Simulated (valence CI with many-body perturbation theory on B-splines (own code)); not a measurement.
# E1 transitions of Mc83+

Computed by configuration interaction combined with many-body perturbation theory (CI+MBPT): four valence electrons over a frozen Dirac-Fock core [Ar] 3d10, a basis of 11 s, 11 p, 9 d, 7 f, 5 g, 2 h, 1 i functions for each j, with the one-electron correlation potential Σ1, the two-electron term Σ2, the three-electron term Σ3, Breit, model QED; selected CI, second order for the rest (own B-spline code, finite nucleus).

The last digits are not significant, and no measured levels were compared; by estimate large intervals hold to a few tenths of a per cent, small ones and those within an open d or f shell to about a per cent. The start configuration was taken from a lighter ion of the sequence.

Lines 101 to 150 of 238 in falling wavelength, among levels below 3088.5 eV, chosen from the strongest by gf and those to the six lowest levels. Wavelengths and rates use the calculated energies. Electric multipoles are in the length gauge, E1 and E2 with the static RPA response of the core. Weak lines are less certain than strong ones. Lines between different terms over intervals too small for the method are left out, as are lines whose strength nearly cancels. The highest levels of a list are the least certain.

Levels are named by their leading jj configuration (3d3/2^4 stands for four electrons in 3d with j = 3/2), which in mixed levels can hold well under half, so a name can repeat and another be missing. Letters in brackets count levels of one name in rising energy.

| λ vac (nm) | Upper | Lower | A (s⁻¹) | S (a.u.) |
| --- | --- | --- | --- | --- |
| 1.177 | (4s 4p1/2^2 4f5/2) J=2 | (4s^2 4p1/2 4p3/2) J=2 | 1.27e+10 | 5.11e-05 |
| 1.173 | (4s 4p1/2^2 4f5/2) J=3 | (4s^2 4p1/2 4p3/2) J=2 | 1.40e+09 | 7.82e-06 |
| 1.170 | (4s 4p1/2^2 4f5/2) J=2 | (4s^2 4p1/2 4p3/2) J=1 | 1.85e+09 | 7.31e-06 |
| 1.099 | (4s 4p1/2^2 4f7/2) J=3 | (4s^2 4p1/2 4p3/2) J=2 | 1.35e+09 | 6.17e-06 |
| 0.9728 | (4p1/2^2 4p3/2^2) J=2 | (4s^2 4p1/2 4d3/2) J=2 | 2.40e+09 | 5.46e-06 |
| 0.9434 | (4s 4p1/2 4p3/2^2) J=2 [a] | (4s^2 4p1/2 4p3/2) J=2 | 5.46e+10 | 1.13e-04 |
| 0.9428 | (4s 4p1/2 4p3/2 4d5/2) J=2 [a] | (4s^2 4p1/2 4d5/2) J=2 | 5.95e+12 | 1.23e-02 |
| 0.9416 | (4s 4p1/2 4p3/2 4d3/2) J=1 [a] | (4s^2 4p1/2 4d3/2) J=2 | 5.05e+11 | 6.24e-04 |
| 0.9408 | (4s 4p1/2 4p3/2 4d3/2) J=2 [a] | (4s^2 4p1/2 4d3/2) J=2 | 1.76e+12 | 3.62e-03 |
| 0.9384 | (4s 4p1/2 4p3/2^2) J=2 [a] | (4s^2 4p1/2 4p3/2) J=1 | 1.02e+13 | 2.07e-02 |
| 0.9370 | (4s 4p1/2 4p3/2 4d3/2) J=3 [a] | (4s^2 4p1/2 4d3/2) J=2 | 9.97e+11 | 2.83e-03 |
| 0.9321 | (4s 4p1/2 4p3/2 4d5/2) J=3 [b] | (4s^2 4p1/2 4d5/2) J=3 | 6.74e+12 | 1.89e-02 |
| 0.9306 | (4s 4p1/2 4p3/2^2) J=3 | (4s^2 4p1/2 4p3/2) J=2 | 8.66e+12 | 2.41e-02 |
| 0.9289 | (4s 4p1/2 4p3/2 4d5/2) J=4 [b] | (4s^2 4p1/2 4d5/2) J=3 | 7.04e+12 | 2.50e-02 |
| 0.9273 | (4s 4p1/2 4p3/2 4d5/2) J=2 [b] | (4s^2 4p1/2 4d5/2) J=3 | 6.61e+12 | 1.30e-02 |
| 0.9262 | (4p1/2^2 4p3/2^2) J=2 | (4s 4p1/2^2 4p3/2) J=1 | 2.02e+13 | 3.96e-02 |
| 0.9224 | (4p1/2^2 4p3/2 4d3/2) J=2 | (4s 4p1/2^2 4d3/2) J=2 | 7.03e+12 | 1.36e-02 |
| 0.9220 | (4s 4p1/2 4p3/2 4d5/2) J=3 [c] | (4s^2 4p1/2 4d5/2) J=2 | 3.92e+13 | 1.06e-01 |
| 0.9212 | (4s 4p1/2 4p3/2 4d5/2) J=4 [c] | (4s^2 4p1/2 4d5/2) J=3 | 2.19e+13 | 7.60e-02 |
| 0.9199 | (4s 4p1/2 4p3/2^2) J=0 | (4s^2 4p1/2 4p3/2) J=1 | 1.98e+13 | 7.62e-03 |
| 0.9180 | (4s 4p1/2 4p3/2 4d5/2) J=1 [b] | (4s^2 4p1/2 4d5/2) J=2 | 1.63e+13 | 1.87e-02 |
| 0.9177 | (4s 4p1/2 4p3/2 4d3/2) J=1 [d] | (4s^2 4p1/2 4d3/2) J=1 | 2.52e+13 | 2.88e-02 |
| 0.9169 | (4p1/2^2 4p3/2 4d3/2) J=2 | (4s 4p1/2^2 4d3/2) J=1 | 8.59e+12 | 1.63e-02 |
| 0.9169 | (4s 4p1/2 4p3/2 4d3/2) J=2 [b] | (4s^2 4p1/2 4d3/2) J=2 | 2.60e+13 | 4.94e-02 |
| 0.9164 | (4s 4p1/2 4p3/2 4d3/2) J=2 [d] | (4s^2 4p1/2 4d3/2) J=1 | 4.59e+13 | 8.72e-02 |
| 0.9154 | (4p1/2^2 4p3/2^2) J=0 | (4s 4p1/2^2 4p3/2) J=1 | 3.58e+13 | 1.36e-02 |
| 0.9144 | (4p1/2^2 4p3/2 4d3/2) J=1 | (4s 4p1/2^2 4d3/2) J=2 | 5.25e+12 | 5.94e-03 |
| 0.9144 | (4s 4p1/2 4p3/2 4d3/2) J=0 [b] | (4s^2 4p1/2 4d3/2) J=1 | 3.24e+13 | 1.22e-02 |
| 0.9138 | (4s 4p1/2 4p3/2 4d3/2) J=3 [b] | (4s^2 4p1/2 4d3/2) J=2 | 2.62e+13 | 6.92e-02 |
| 0.9137 | (4s 4p1/2^2 4p3/2) J=1 | (4s^2 4p1/2^2) J=0 | 2.62e+13 | 2.96e-02 |
| 0.9136 | (4p1/2^2 4p3/2 4d3/2) J=3 | (4s 4p1/2^2 4d3/2) J=2 | 2.98e+13 | 7.86e-02 |
| 0.9135 | (4s 4p1/2 4p3/2^2) J=1 [a] | (4s^2 4p1/2 4p3/2) J=2 | 6.31e+11 | 7.12e-04 |
| 0.9131 | (4s 4p1/2 4p3/2^2) J=2 [b] | (4s^2 4p1/2 4p3/2) J=2 | 4.55e+13 | 8.55e-02 |
| 0.9124 | (4p1/2^2 4p3/2 4d3/2) J=0 | (4s 4p1/2^2 4d3/2) J=1 | 1.91e+13 | 7.15e-03 |
| 0.9122 | (4s 4p1/2 4p3/2 4d3/2) J=1 [b] | (4s^2 4p1/2 4d3/2) J=2 | 2.60e+13 | 2.93e-02 |
| 0.9110 | (4s 4p1/2 4p3/2^2) J=1 [b] | (4s^2 4p1/2 4p3/2) J=2 | 4.04e+13 | 4.52e-02 |
| 0.9104 | (4s 4p1/2 4p3/2 4d5/2) J=2 [c] | (4s^2 4p1/2 4d5/2) J=3 | 2.58e+13 | 4.80e-02 |
| 0.9102 | (4s 4p1/2 4p3/2 4d5/2) J=1 [c] | (4s^2 4p1/2 4d5/2) J=2 | 1.35e+13 | 1.50e-02 |
| 0.9101 | (4s 4p1/2 4p3/2 4d3/2) J=2 [c] | (4s^2 4p1/2 4d3/2) J=2 | 3.68e+12 | 6.85e-03 |
| 0.9094 | (4s 4p1/2 4p3/2 4d3/2) J=1 [c] | (4s^2 4p1/2 4d3/2) J=2 | 2.12e+13 | 2.36e-02 |
| 0.9093 | (4s 4p1/2 4p3/2 4d5/2) J=3 [d] | (4s^2 4p1/2 4d5/2) J=3 | 2.82e+13 | 7.33e-02 |
| 0.9092 | (4p1/2^2 4p3/2^2) J=2 | (4s 4p1/2^2 4p3/2) J=2 | 1.65e+13 | 3.06e-02 |
| 0.9092 | (4s 4p1/2 4p3/2 4d3/2) J=3 [c] | (4s^2 4p1/2 4d3/2) J=2 | 2.03e+13 | 5.28e-02 |
| 0.9091 | (4p1/2^2 4p3/2 4d3/2) J=1 | (4s 4p1/2^2 4d3/2) J=1 | 1.77e+13 | 1.97e-02 |
| 0.9089 | (4s 4p1/2 4p3/2^2) J=1 [a] | (4s^2 4p1/2 4p3/2) J=1 | 3.62e+13 | 4.02e-02 |
| 0.9086 | (4s 4p1/2 4p3/2 4d5/2) J=2 [c] | (4s^2 4p1/2 4d5/2) J=2 | 3.77e+12 | 6.97e-03 |
| 0.9085 | (4s 4p1/2 4p3/2^2) J=2 [b] | (4s^2 4p1/2 4p3/2) J=1 | 6.14e+11 | 1.14e-03 |
| 0.9074 | (4s 4p1/2 4p3/2 4d5/2) J=2 [d] | (4s^2 4p1/2 4d5/2) J=3 | 1.14e+13 | 2.10e-02 |
| 0.9064 | (4s 4p1/2 4p3/2^2) J=1 [b] | (4s^2 4p1/2 4p3/2) J=1 | 1.32e+13 | 1.45e-02 |
| 0.9056 | (4s 4p1/2 4p3/2 4d5/2) J=2 [d] | (4s^2 4p1/2 4d5/2) J=2 | 2.34e+13 | 4.29e-02 |

Timing: the run behind this took 6 min of wall time on one thread of Intel Xeon Platinum 8488C (Sapphire Rapids). The host was shared with other jobs.
